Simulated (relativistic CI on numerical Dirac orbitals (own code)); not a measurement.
## Energy levels of Md⁷⁶⁺

Calculated at this level of theory: Dirac-Coulomb-Breit CI, KLI orbitals optimised for each configuration, model QED, unscaled Slater integrals (own radial code, finite nucleus).

Configurations in the expansion (outside the closed core [Ne]): 3s2 3p6 3d7, 3s2 3p5 3d8, 3s2 3p4 3d9, 3s 3p6 3d8, 3p6 3d9, 3s 3p5 3d9, 3s2 3p6 3d6 4s, 3s2 3p6 3d6 4p, 3s2 3p4 3d8 4s, 3s2 3p6 3d6 4d, 3s2 3p5 3d7 4s, 3s2 3p6 3d6 4f, 3s2 3p4 3d8 4p, 3s2 3p4 3d8 4d, 3s2 3p5 3d7 4p, 3s2 3p6 3d5 4s2, 3s 3p5 3d8 4s, 3s2 3p6 3d5 4s 4p, 3s2 3p5 3d7 4d, 3s 3p5 3d8 4p, 3s2 3p5 3d7 4f, 3s2 3p6 3d5 4s 4d, 3s2 3p6 3d6 5s, 3s 3p6 3d7 4s, 3s2 3p5 3d6 4s2, 3s 3p5 3d8 4d, 3s2 3p6 3d6 5p, 3p6 3d8 4s, 3s2 3p6 3d6 5d, 3s 3p6 3d7 4p, 3s2 3p6 3d6 5f, 3p6 3d8 4p, 3s 3p6 3d6 4s2, 3s2 3p5 3d7 5s. Levels of other configurations are missing.

The lowest level is 3s2 3p6 3d7 4F_9/2, with 52 % of that term; Hund's rules for 3s2 3p6 3d7 give 4F with J = 9/2, in agreement.

```tsv
No.	Configuration	Term	J	E (eV)	%	Lifetime (s)	jj configuration (%)
1	3s2 3p6 3d7	4F	9/2	0.00	52		3d5/2^3 (100)
2	3s2 3p6 3d7	2P	3/2	20.84	49		3d5/2^3 (100)
3	3s2 3p6 3d7	2D	5/2	33.40	53	3.19e-02	3d5/2^3 (99)
4	3s2 3p6 3d7	4F	7/2	297.09	80	2.91e-09	3d3/2^3 3d5/2^4 (100)
5	3s2 3p6 3d7	4F	9/2	304.89	41	5.53e-09	3d3/2^3 3d5/2^4 (100)
6	3s2 3p6 3d7	4P	3/2	313.25	38	3.06e-09	3d3/2^3 3d5/2^4 (100)
7	3s2 3p6 3d7	2H	11/2	316.52	100	6.60e-08	3d3/2^3 3d5/2^4 (100)
8	3s2 3p6 3d7	4P	5/2	316.87	53	5.52e-09	3d3/2^3 3d5/2^4 (100)
9	3s2 3p6 3d7	2P	1/2	317.64	52	4.50e-09	3d3/2^3 3d5/2^4 (100)
10	3s2 3p6 3d7	2F	7/2	330.29	64	2.69e-08	3d3/2^3 3d5/2^4 (100)
11	3s2 3p6 3d7	2F	5/2	335.75	56	1.14e-08	3d3/2^3 3d5/2^4 (100)
12	3s2 3p6 3d7	2D	3/2	365.69	89	1.02e-08	3d3/2^3 3d5/2^4 (100)
13	3s2 3p6 3d7	4F	5/2	603.79	71	1.70e-09	3d3/2^2 3d5/2^5 (100)
14	3s2 3p6 3d7	4P	3/2	611.28	37	1.99e-09	3d3/2^2 3d5/2^5 (100)
15	3s2 3p6 3d7	2H	9/2	615.03	55	3.26e-09	3d3/2^2 3d5/2^5 (100)
16	3s2 3p6 3d7	2G	7/2	619.01	48	3.25e-09	3d3/2^2 3d5/2^5 (100)
17	3s2 3p6 3d7	4P	1/2	619.32	52	2.66e-09	3d3/2^2 3d5/2^5 (100)
18	3s2 3p6 3d7	2D	5/2	659.05	62	2.88e-09	3d3/2^2 3d5/2^5 (100)
19	3p5 3d8(3F)	4G°	11/2	821.43	85	2.68e-12	3p3/2^3 3d5/2^4 (100)
20	3p5 3d8(1D)	2D°	5/2	839.64	55	6.61e-13	3p3/2^3 3d5/2^4 (100)
21	3p5 3d8(1D)	2F°	7/2	841.78	52	1.22e-12	3p3/2^3 3d5/2^4 (100)
22	3p5 3d8(3F)	4F°	9/2	849.22	56	2.52e-13	3p3/2^3 3d5/2^4 (100)
23	3p5 3d8(1D)	2P°	1/2	869.02	56	2.02e-13	3p3/2^3 3d5/2^4 (100)
24	3p5 3d8(3F)	2F°	7/2	889.49	44	1.16e-13	3p3/2^3 3d5/2^4 (99)
25	3p5 3d8(1S)	2P°	3/2	892.19	60	4.66e-13	3p3/2^3 3d5/2^4 (100)
26	3p5 3d8(3F)	2D°	5/2	893.76	58	2.13e-13	3p3/2^3 3d5/2^4 (100)
27	3p5 3d8(1S)	2P°	3/2	908.14	45	1.24e-13	3p3/2^3 3d5/2^4 (99)
28	3s2 3p6 3d7	2D	3/2	920.71	48	1.37e-09	3d3/2 3d5/2^6 (100)
29	3p5 3d8(3F)	4G°	9/2	1129.35	63	6.64e-13	3p3/2^3 3d3/2^3 3d5/2^5 (100)
30	3p5 3d8(3F)	4F°	7/2	1137.79	33	4.89e-13	3p3/2^3 3d3/2^3 3d5/2^5 (100)
31	3p5 3d8(3P)	4P°	5/2	1155.71	45	3.77e-13	3p3/2^3 3d3/2^3 3d5/2^5 (100)
32	3p5 3d8(3F)	2D°	3/2	1156.50	44	2.52e-13	3p3/2^3 3d3/2^3 3d5/2^5 (100)
33	3p5 3d8(3F)	4D°	5/2	1156.93	50	3.08e-13	3p3/2^3 3d3/2^3 3d5/2^5 (100)
34	3p5 3d8(1G)	2H°	11/2	1157.83	85	5.87e-13	3p3/2^3 3d3/2^3 3d5/2^5 (100)
35	3p5 3d8(3P)	2S°	1/2	1158.04	37	2.49e-13	3p3/2^3 3d3/2^3 3d5/2^5 (100)
36	3p5 3d8(1G)	2G°	7/2	1165.47	48	2.76e-13	3p3/2^3 3d3/2^3 3d5/2^5 (100)
37	3p5 3d8(3P)	2D°	5/2	1180.01	35	1.53e-13	3p3/2^3 3d3/2^3 3d5/2^5 (99)
38	3p5 3d8(1G)	2G°	7/2	1184.17	37	1.31e-13	3p3/2^3 3d3/2^3 3d5/2^5 (99)
39	3p5 3d8(3P)	4S°	3/2	1187.99	39	1.39e-13	3p3/2^3 3d3/2^3 3d5/2^5 (99)
40	3p5 3d8(1G)	2G°	9/2	1188.79	65	1.37e-13	3p3/2^3 3d3/2^3 3d5/2^5 (100)
41	3p5 3d8(3P)	2D°	3/2	1203.23	55	1.77e-13	3p3/2^3 3d3/2^3 3d5/2^5 (99)
42	3p5 3d8(1G)	2F°	5/2	1208.65	74	1.81e-13	3p3/2^3 3d3/2^3 3d5/2^5 (100)
43	3p5 3d8(3P)	2P°	1/2	1211.54	66	1.96e-13	3p3/2^3 3d3/2^3 3d5/2^5 (99)
44	3p5 3d8(3F)	4D°	3/2	1457.77	29	2.04e-13	3p3/2^3 3d3/2^2 3d5/2^6 (100)
45	3p5 3d8(3F)	2G°	7/2	1469.22	37	2.01e-13	3p3/2^3 3d3/2^2 3d5/2^6 (99)
46	3p5 3d8(3F)	4D°	1/2	1470.04	64	1.89e-13	3p3/2^3 3d3/2^2 3d5/2^6 (100)
47	3p5 3d8(1D)	2D°	5/2	1470.43	29	1.94e-13	3p3/2^3 3d3/2^2 3d5/2^6 (99)
48	3p5 3d8(1S)	2P°	3/2	1509.33	47	1.99e-13	3p3/2^3 3d3/2^2 3d5/2^6 (99)
49	3p4(1D) 3d9	2F	7/2	1694.71	50	1.53e-13	3p3/2^2 3d5/2^5 (100)
50	3p4(3P) 3d9	4F	9/2	1697.26	68	1.38e-13	3p3/2^2 3d5/2^5 (100)
51	3p4(3P) 3d9	2P	1/2	1712.72	70	1.23e-13	3p3/2^2 3d5/2^5 (100)
52	3p4(1S) 3d9	2D	5/2	1741.19	70	1.41e-13	3p3/2^2 3d5/2^5 (100)
53	3p4(3P) 3d9	2P	3/2	1752.12	47	8.15e-14	3p3/2^2 3d5/2^5 (99)
54	3p4(1S) 3d9	2D	5/2	1757.99	50	6.99e-14	3p3/2^2 3d5/2^5 (99)
55	3p4(3P) 3d9	4P	3/2	2017.99	29	9.77e-14	3p3/2^2 3d3/2^3 3d5/2^6 (100)
56	3p4(3P) 3d9	2F	7/2	2028.57	37	9.85e-14	3p3/2^2 3d3/2^3 3d5/2^6 (100)
57	3p4(3P) 3d9	4P	1/2	2030.88	57	9.31e-14	3p3/2^2 3d3/2^3 3d5/2^6 (100)
58	3p4(1D) 3d9	2F	5/2	2031.65	34	9.51e-14	3p3/2^2 3d3/2^3 3d5/2^6 (99)
59	3p4(1S) 3d9	2D	3/2	2062.75	72	9.32e-14	3p3/2^2 3d3/2^3 3d5/2^6 (99)
60	3p5 3d8(3F)	4D°	7/2	2416.72	44	1.36e-14	3p1/2 3p3/2^4 3d5/2^4 (100)
61	3p5 3d8(3F)	2G°	9/2	2429.83	45	1.26e-14	3p1/2 3p3/2^4 3d5/2^4 (100)
62	3p5 3d8(1D)	2P°	3/2	2434.50	31	1.34e-14	3p1/2 3p3/2^4 3d5/2^4 (100)
63	3p5 3d8(1D)	2F°	5/2	2441.66	39	1.28e-14	3p1/2 3p3/2^4 3d5/2^4 (100)
64	3p5 3d8(1S)	2P°	1/2	2472.82	67	1.31e-14	3p1/2 3p3/2^4 3d5/2^4 (100)
65	3p5 3d8(3F)	4G°	7/2	2691.32	48	2.71e-14	3p1/2 3p3/2^4 3d3/2^3 3d5/2^5 (100)
66	3p5 3d8(3F)	4F°	5/2	2693.24	25	2.63e-14	3p1/2 3p3/2^4 3d3/2^3 3d5/2^5 (100)
67	3p5 3d8(3P)	4D°	3/2	2701.91	40	2.71e-14	3p1/2 3p3/2^4 3d3/2^3 3d5/2^5 (100)
68	3p5 3d8(3P)	4P°	1/2	2706.84	50	2.76e-14	3p1/2 3p3/2^4 3d3/2^3 3d5/2^5 (100)
69	3p5 3d8(1G)	2H°	9/2	2710.81	61	2.82e-14	3p1/2 3p3/2^4 3d3/2^3 3d5/2^5 (100)
70	3p5 3d8(3F)	2D°	5/2	2747.80	30	1.15e-14	3p1/2 3p3/2^4 3d3/2^3 3d5/2^5 (100)
```

Energies count from the lowest computed level; ° marks odd parity; lifetimes are radiative, by E1, M1, E2, M2 decay to levels of this space only; some are left blank where a channel outside the calculation adds to the decay or the decay crosses a small, uncertain gap. Percentages are summed over parent terms; the parents shown are those of the largest component, closed shells are left out there. Filled j subshells are mostly left out of the jj labels.

The mean weight of the leading LS term, summed over parents, in these 70 levels is 52 %, and that of the leading jj configuration (from the same eigenvectors) 100 %, so jj coupling describes them better and the LS labels are nominal.

At this charge energies of transitions that change n are usually good to better than 1 %, and those within a shell (Δn = 0) to a few per cent.

LS names give the leading component of a level, which can be under half, so a name can repeat, a term be missing and a line seem to break the LS rules.

Time and hardware: the calculation behind this needed 14 s of wall time on one thread (processor not recorded).
